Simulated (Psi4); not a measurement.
Br3Ti (SMILES [Br][Ti]([Br])[Br]), doublet, geometry from GFN2-xTB (such geometries of metal compounds can be far from the true shape) (the multiplicity is a formal guess).

The Psi4 input:
```
memory 2 GB

molecule {
0 2
Ti   -0.27794159    0.25662649    0.50991671
Br   -1.66330598   -1.44719667   -0.34393249
Br    0.03283817    1.93019788   -1.11915696
Br    1.80517395   -0.64430929    1.14257038
}

set {
  basis 3-21g
  reference uks
}

energy('b3lyp')
print_variables()
```

**Question.** Give the <S^2> at the level B3LYP/3-21G run with Psi4.

**Answer.** 0.758

**Question.** Estimate the dipole moment that B3LYP/3-21G returns for this input.

**Answer.** 3.04 D

**Question.** Give the total energy at the level B3LYP/3-21G.

**Answer.** -8530.9490 Eh

**Question.** Estimate the nuclear repulsion energy that B3LYP/3-21G returns for this input.

**Answer.** 1022.8862 Eh

These values belong to the state on which the SCF converged, which isn't shown to be the lowest.
